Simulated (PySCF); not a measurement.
**SMILES C#CC(Cl)=C=CCl, C$_{5}$H$_{2}$Cl$_{2}$**

Geometry:
| atom | x (Å) | y (Å) | z (Å) |
| --- | --- | --- | --- |
| C1 | -2.573 | 0.792 | -0.180 |
| C2 | -1.588 | 0.121 | 0.043 |
| C3 | -0.439 | -0.672 | 0.307 |
| Cl4 | -0.752 | -2.271 | 0.945 |
| C5 | 0.797 | -0.272 | 0.098 |
| C6 | 2.020 | 0.127 | -0.118 |
| Cl7 | 2.980 | 0.946 | 1.067 |
| H8 | -3.445 | 1.389 | -0.376 |
| H9 | 2.533 | -0.027 | -1.073 |

Method: PySCF, quadratic response CAM-B3LYP/def2-TZVPD first hyperpolarisability, Taylor convention, gas phase. Geometry: PBE0-D3(BJ)/def2-SVP.

(1) Give the tensor of the second harmonic β(−2ω;ω,ω) at 1064 nm in the axes of these coordinates.

## Answers

(1) In au, Taylor convention; rows are the first index (the induced dipole):
|  | xx | yy | zz | xy | xz | yz |
| --- | --- | --- | --- | --- | --- | --- |
| x | -111.3 | -29.3 | +10.4 | +17.2 | +7.8 | +30.7 |
| y | +28.5 | -16.4 | -0.6 | -25.5 | +30.1 | +10.2 |
| z | +4.5 | +9.8 | -1.8 | +29.4 | +10.4 | -0.6 |

Norm of βᵢ = ⅓ Σⱼ (βᵢⱼⱼ + βⱼᵢⱼ + βⱼⱼᵢ): 128.6 au, hyper-Rayleigh value 58.5 au.

Timing: the PySCF run behind this (9 atoms in its input) took 35 s of wall time on one thread of AMD EPYC 9R45, with a peak memory of 1.1 GiB. The host was shared with other jobs.
